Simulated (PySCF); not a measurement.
IRb (SMILES [Rb][I]), singlet, geometry from GFN2-xTB (such geometries of metal compounds can be far from the true shape) (core potentials on I, Rb).

The PySCF input:
```python
from pyscf import gto, scf, dft, solvent

mol = gto.M(
    atom='''
Rb   -0.00000000   -0.00000000   -1.91534886
I     0.00000000    0.00000000    1.33713034
''',
    basis='def2-svpd',
    ecp={'I': 'def2-svpd', 'Rb': 'def2-svpd'},
    verbose=4,
)

mf = dft.RKS(mol)
mf.xc = 'pbe0'
mf = mf.PCM()
mf.with_solvent.method = 'IEF-PCM'
mf.with_solvent.eps = 19.264
mf.with_solvent.r_probe = 0.5
mf.kernel()
```

Q: Estimate the HOMO energy that PBE0/def2-SVPD, IEF-PCM(2-propanol) in PySCF returns for this input.

A: -6.23 eV

Q: What total energy does PBE0/def2-SVPD, IEF-PCM(2-propanol) give?

A: -321.9117 Eh

Q: Estimate the HOMO-LUMO gap that PBE0/def2-SVPD, IEF-PCM(2-propanol) returns for this input.

A: 5.10 eV
